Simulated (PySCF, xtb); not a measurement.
Ga(F)2(OH)(NH3) (F2GaH4NO), SMILES N.[OH][Ga]([F])[F] (of its parts, which are bonded in the computed structure), neutral, multiplicity 1. One conformer was computed; it need not be the lowest.

Harmonic wavenumbers (cm⁻¹) from GFN2-xTB (xtb) at its own minimum, in rising order: 51, 78, 107, 139, 141, 170, 186, 321, 437, 469, 476, 501, 560, 649, 1202, 1452, 1452, 3344, 3356, 3361, 3651.

What does PySCF with PBE-D3(BJ)/def2-SVP give at its own minimum? (Estimate from the structure and the level; the computed values follow.)

83, 104, 130, 154, 185, 192, 204, 399, 611, 613, 623, 683, 694, 807, 1136, 1563, 1565, 3385, 3516, 3520, 3759. Paired by order, the mean absolute difference is 93 cm⁻¹ and the zero-point energies are 31.6 and 34.2 kcal/mol.
